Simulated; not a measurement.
A set of 12 reactions (group exchange), with CCSD(T)/CBS values in kJ/mol:

```json
{"reaction": "`B[CH2][Al]([CH3])[CH3]` + `CC(F)(Cl)Cl` → `BC(C)(F)Cl` + `[CH3][Al]([CH3])[CH2]Cl`", "ΔE": "24.8"}
{"reaction": "`NC(O)=S` + CH₃NH₂ → `NCC(O)=S` + NH₃", "ΔE": "23.0"}
{"reaction": "`[CH3][Sb]([CH3])[OH]` + BH₃ → `[BH2][Sb]([CH3])[CH3]` + H₂O", "ΔE": "8.4"}
{"reaction": "`[SiH3][CH2][AlH][SiH2]Cl` + `[InH3]` → `[SiH3][CH2][InH2]` + `[AlH2][SiH2]Cl`", "ΔE": "16.4"}
{"reaction": "`N[SiH](F)[SiH2]F` + BH₃ → `B[SiH](N)[SiH2]F` + H–F", "ΔE": "161.3"}
{"reaction": "`CC(C)CO` + `Cc1ccccc1` → `CC(C)Cc1ccccc1` + CH₃OH", "ΔE": "8.1"}
{"reaction": "`[SiH3]C([SiH3])I` + `CO[SiH](N)O` → `CO[Si](N)(O)[SiH3]` + `[SiH3]CI`", "ΔE": "15.7"}
{"reaction": "`CBC[SiH2]O` + `S[SiH2]Cl` → `O[SiH2][SiH](S)Cl` + `CBC`", "ΔE": "21.6"}
{"reaction": "`[NH2][GeH]([F])[Cl]` + `C=C` → `C=[CH][GeH]([NH2])[Cl]` + H–F", "ΔE": "63.0"}
{"reaction": "`C[O][GeH2][SH]` + `C1=NC1` → `[SH][GeH2][C]1=NC1` + CH₃OH", "ΔE": "28.4"}
{"reaction": "`[NH2][GaH][SeH]` + `BBCl` → `ClBB[SeH]` + `[NH2][GaH2]`", "ΔE": "11.6"}
{"reaction": "`BB(C)CC` + `FC[SiH2]F` → `BC(F)[SiH2]F` + `CBCC`", "ΔE": "-30.8"}
```

Program: an electronic-structure code. Geometries: PBE0-D4/def2-TZVP. ΔE: electronic, gas phase. CBS: MP2 limit from def2 TZ/QZ plus the TZ coupled-cluster correction, frozen cores. This one scheme is used for every species. Functionals use def2-TZVPP. B3LYP here is the variant with VWN-RPA as its local correlation; programs differ in this. def2 core potentials past Kr. For Ga, Ge, I, In, Sb, Se outer-core shells are correlated without core-valence functions, which leaves a few kJ/mol of doubt a bond. Scalar relativity is left out up to krypton. Each species was taken in one conformer, which may not be the lowest. Close contacts that the SMILES don't draw, and that count in the energies: Cl···B 2.08 Å in `BC(C)(F)Cl`; Cl···Al 2.50 Å in `[CH3][Al]([CH3])[CH2]Cl`; Cl···Al 2.50 Å in `[SiH3][CH2][AlH][SiH2]Cl`.

Problem. Give the mean, mean absolute and largest difference (level minus CCSD(T)/CBS, kJ/mol) for: PBE-D4, PBE0-D4, ωB97X-V, ωB97M-V, B2PLYP, PBE, PBE0, B3LYP, SCS-MP2/def2-TZVPP, CCSD/def2-TZVPP, CCSD(T)/def2-TZVPP, MP2/def2-QZVPP, MP2/CBS(def2), CCSD/CBS(def2). (Estimate.)

Solution. The calculation gave: 
```tsv
level	mean	mean absolute	largest
PBE-D4	-4.8	10.1	-21.9
PBE0-D4	-2.5	7.7	-15.0
ωB97X-V	3.9	5.7	14.2
ωB97M-V	4.1	5.7	17.8
B2PLYP	3.7	5.2	15.4
PBE	-3.3	10.1	-20.6
PBE0	-1.1	7.8	15.5
B3LYP	4.1	7.9	21.7
SCS-MP2/def2-TZVPP	3.7	4.8	13.1
CCSD/def2-TZVPP	1.9	2.5	6.6
CCSD(T)/def2-TZVPP	0.0	1.7	-3.7
MP2/def2-QZVPP	1.3	3.3	9.4
MP2/CBS(def2)	1.0	3.7	9.7
CCSD/CBS(def2)	1.8	2.5	4.4
```

The largest T1 diagnostic in the set is 0.016, for `NCC(O)=S` (customary mark 0.02).

CCSD(T)/CBS is a level of theory with its own doubt, and the functionals carry their triple-zeta basis error, so these figures describe this set and don't rank the functionals.

Wall times of runs on species here (2 to 24 atoms): PBE-D4/def2-TZVPP single point (45 runs), 0.2 to 12 s each on 2 to 4 threads, plus one NVIDIA H100 GPU for 3 of the runs; B97M-V/def2-TZVPP single point (29 runs), 0.45 to 16 s each on 2 to 4 threads, plus one NVIDIA H100 GPU for 2 of the runs; CCSD(T)/def2-QZVPP single point (8 runs), 0.75 to 87 s each on 2 to 4 threads, plus one NVIDIA H100 GPU for one of the runs; wB97M-V/def2-TZVPP single point (45 runs), 0.55 to 24 s each on 2 to 4 threads, plus one NVIDIA H100 GPU for 3 of the runs; PBE0-D4/def2-TZVP relaxation (45 runs), 0.76 s to 3.6 min each on 2 to 4 threads, plus one NVIDIA H100 GPU for 4 of the runs; CCSD(T)/def2-TZVPP single point (45 runs), 0.25 s to 17 min each on 2 to 4 threads, plus one NVIDIA H100 GPU for 4 of the runs. They ran on various AMD EPYC, Arm Neoverse and Intel Xeon processors (where recorded). Some hosts and some GPUs were shared, and the program was a development build.
